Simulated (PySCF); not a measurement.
# Excitation energy of Ra⁺ by level of theory

Ra⁺ [Rn] 7s1 (2S) → Ra⁺ [Rn] 6d1 (2D), as a difference of total energies. Computed with PySCF 2.14 in ANO-RCC-VTZP (9s8p5d3f2g, 97 functions), with the spin-free X2C one-electron Hamiltonian (Gaussian nucleus). Correlated levels: valence and next inner shell: [Xe] 4f14 5d10 frozen. The calculations carry no spin-orbit coupling.

```tsv
method	excitation energy (eV)	error (eV)
UHF	1.706	+0.084
MP2 (valence and next inner shell)	1.777	+0.155
SCS-MP2 (valence and next inner shell)	1.741	+0.119
CCSD (valence and next inner shell)	1.722	+0.100
CCSD(T) (valence and next inner shell)	1.731	+0.109
```

Reference: 1.622 eV (measured; NIST levels, between the centres of gravity of the two terms).

Errors of the correlated levels include the incompleteness of this basis and the frozen core.
